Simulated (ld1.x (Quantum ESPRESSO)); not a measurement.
Building the ultrasoft potential for Br (Z = 35) (BLYP, scalar-relativistic).

Input for ld1.x (Quantum ESPRESSO) 7.5:

```
&input
   title='Br', zed=35., rel=1, dft='BLYP', iswitch=3,
   config='[Ar] 3d10 4s1 4p6 4d-2',
   nld=3, rlderiv=1.55, eminld=-4.0, emaxld=5.0, deld=0.02
 /
 &inputp
   pseudotype=3, tm=.true., lloc=-1, rcloc=0.95,
   nlcc=.false.,
   file_pseudopw='Br.UPF', file_wfcaegen='ae.wfc', file_wfcncgen='nc.wfc', file_beta='beta', file_chi='chi', file_wfcusgen='us.wfc'
 /
5
4S  1  0   1.00   0.00  0.85  1.20  0.0
4S  1  0   0.00  -1.15  0.85  1.20  0.0
4P  2  1   6.00   0.00  1.20  1.30  0.0
4P  2  1   0.00  -0.05  1.20  1.30  0.0
4D  3  2  -2.00   0.20  1.15  1.40  0.0
 &test
   configts(1)='4s1 4p6'
 /
```

Command:

```bash
ld1.x < Br.in > Br.out
```

The program printed (shortened: banner, matrices, multipoles, cross overlaps and the repeated all-electron block are left out):

```
[... start of the log left out ...]
       Zero norm: self consistency problem; state:  2 (l=  1, j=0.0)
       Zero norm: self consistency problem; state:  1 (l=  0, j=0.0)
       Zero norm: self consistency problem; state:  2 (l=  1, j=0.0)
       Zero norm: self consistency problem; state:  1 (l=  0, j=0.0)
       Zero norm: self consistency problem; state:  2 (l=  1, j=0.0)
       Zero norm: self consistency problem; state:  1 (l=  0, j=0.0)
       Zero norm: self consistency problem; state:  2 (l=  1, j=0.0)
       Zero norm: self consistency problem; state:  1 (l=  0, j=0.0)
       Zero norm: self consistency problem; state:  2 (l=  1, j=0.0)
       Zero norm: self consistency problem; state:  1 (l=  0, j=0.0)
       Zero norm: self consistency problem; state:  2 (l=  1, j=0.0)
       Zero norm: self consistency problem; state:  1 (l=  0, j=0.0)
       Zero norm: self consistency problem; state:  2 (l=  1, j=0.0)
       Zero norm: self consistency problem; state:  1 (l=  0, j=0.0)
       Zero norm: self consistency problem; state:  2 (l=  1, j=0.0)
       Zero norm: self consistency problem; state:  1 (l=  0, j=0.0)
       Zero norm: self consistency problem; state:  2 (l=  1, j=0.0)
       Zero norm: self consistency problem; state:  1 (l=  0, j=0.0)
       Zero norm: self consistency problem; state:  2 (l=  1, j=0.0)
       Zero norm: self consistency problem; state:  1 (l=  0, j=0.0)
       Zero norm: self consistency problem; state:  2 (l=  1, j=0.0)
       Zero norm: self consistency problem; state:  1 (l=  0, j=0.0)
       Zero norm: self consistency problem; state:  2 (l=  1, j=0.0)
       Zero norm: self consistency problem; state:  1 (l=  0, j=0.0)
       Zero norm: self consistency problem; state:  2 (l=  1, j=0.0)
       Zero norm: self consistency problem; state:  1 (l=  0, j=0.0)
       Zero norm: self consistency problem; state:  2 (l=  1, j=0.0)
       Zero norm: self consistency problem; state:  1 (l=  0, j=0.0)
       Zero norm: self consistency problem; state:  2 (l=  1, j=0.0)

 %%%%%%%%%%%%%%%%%%%%%%%%%%%%%%%%%%%%%%%%%%%%%%%%%%%%%%%%%%%%%%%%%%%%%%%%%%%%%%
     Error in routine run_pseudo (1):
     Errors in PS-KS equation
 %%%%%%%%%%%%%%%%%%%%%%%%%%%%%%%%%%%%%%%%%%%%%%%%%%%%%%%%%%%%%%%%%%%%%%%%%%%%%%

     stopping ...
```

The run stopped because the pseudo-atom solver did not find the valence states with the expected number of nodes, which is the usual sign of a ghost state.

The run took about 2.1 s on one core of a shared server CPU.
